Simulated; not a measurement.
All-electron atom: Bk XXXVI in [Kr] 4d10 4f13 5s2 5d1 (not the ground configuration). Method: Dirac Kohn-Sham, PBE, spin-unpolarised, spherical densities, finite nucleus; open shells fill j = l - 1/2 first; Fermi nuclear charge, rms radius 5.82 fm (estimated from 0.836 A^(1/3) + 0.57 fm); computed with a radial shooting solver on a logarithmic mesh with Libxc functionals.

Spin-orbit splittings of the eigenvalues, e(l+1/2) - e(l-1/2), with zeta = 2 splitting/(2l+1) and mean radii in bohr:

shell,occ.,splitting (eV),zeta (eV),<r> j=l-1/2,<r> j=l+1/2
2p,6,5000,3333,0.04175,0.05268
3p,6,1173,781.8,0.1268,0.1463
3d,10,231.0,92.42,0.1257,0.1313
4p,6,324.2,216.1,0.2870,0.3225
4d,10,59.85,23.94,0.3150,0.3250
4f,13,16.95,4.843,0.3043,0.3088
5p,0,108.2,72.15,0.5579,0.6091
5d,1,20.22,8.087,0.6263,0.6396
5f,0,5.608,1.602,0.6612,0.6665
6d,0,9.979,3.992,1.017,1.033

Run time: the run behind this took 0.13 s of wall time on one thread of Arm Neoverse V2. The host was shared with other jobs, which can slow a run.
